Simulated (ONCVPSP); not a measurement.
# curium: ONCV pseudisation with PBE, fully relativistic reference atom.

ONCVPSP 4.0.1 input, shortened (lines: element, Z, core and valence counts, functional; n l f; lmax; l rc ep ncon nbas qcut; lloc lpopt rc5 dvloc0; l nproj debl; icmod fcfact rcfact), PBE, fully relativistic:

```
  Cm 96.00   13    4        4      upf
    1    0    2.00
    2    0    2.00
    2    1    6.00
    3    0    2.00
    3    1    6.00
    3    2   10.00
    4    0    2.00
    4    1    6.00
    4    2   10.00
    4    3   14.00
    5    0    2.00
    5    1    6.00
    5    2   10.00
    5    3    7.00
    6    0    2.00
    6    1    6.00
    6    2    1.00
    3
    0    2.10    0.00    4    7    6.20
    1    1.65    0.00    5   10    5.50
    2    3.50    0.00    5   10    4.70
    3    1.55    0.00    4    9   12.50
    4    1    1.45   -1.00
    0    2    1.50
    1    2    3.20
    2    2    3.80
    3    2    1.60
    3    3.00    1.65
```

Open shells are filled in proportion to 2j + 1.

In the s channel the program set the typed energies aside and used -2.558, 0.050 Ha.

- Cutoffs needed: 55 Ha and 116 Ha (the cutoffs (Ha) at which the residual kinetic energy of the hardest occupied pseudo-wave falls to 1 and 0.1 mHa per electron)
- Ghost test: no bound ghost flagged; GHOST(+) flagged for s at 56.1 eV
- Largest excitation error: -21 meV (all-electron minus pseudo) for 5f7 6s2 6p6 6d0, out of 4 test configurations
- rms error of d²Exc/dni dnj: 7.48 mHa without and 2.73 mHa with the model core

Run time: the ONCVPSP run behind this took 12 s on one thread (processor not recorded).
